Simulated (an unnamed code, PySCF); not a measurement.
This unnamed-code input computes a B3LYP/def2-TZVPD energy:

Unnamed-code input:
```yaml
crystal:
  periodic: [false, false, false]
  atoms:
    - {symbol: Mg, position_ang: [-0.00000000, -0.00000000, -1.83056583]}
    - {symbol: Mg, position_ang: [0.00000000, 0.00000000, 1.83056583]}
basis:
  gaussian:
    orbitals: def2-TZVPD
hamiltonian:
  xc: {name: B3LYP}
output: {forces: true}
```

**Question.** Write an input for the same energy in PySCF and say what it gives.

**Answer.** 
```python
from pyscf import gto, scf, dft

mol = gto.M(
    atom='''
    Mg   -0.00000000   -0.00000000   -1.83056583
    Mg    0.00000000    0.00000000    1.83056583
    ''',
    basis='def2-tzvpd',
    charge=0,
    spin=0,
    verbose=4,
)

mf = dft.RKS(mol, xc='b3lyp').density_fit(auxbasis='def2-universal-jkfit')
mf.grids.level = 3
mf.conv_tol = 1e-9
mf.max_cycle = 100
mf.max_memory = 1500
mf.kernel()
if not mf.converged:
    mf = mf.newton()
    mf.kernel(mf.make_rdm1())
mf.analyze()
```
It gives -400.18339 Eh, and the unnamed code -400.18336 Eh, a difference of 0.03 mEh, from the treatment of integrals and grids.
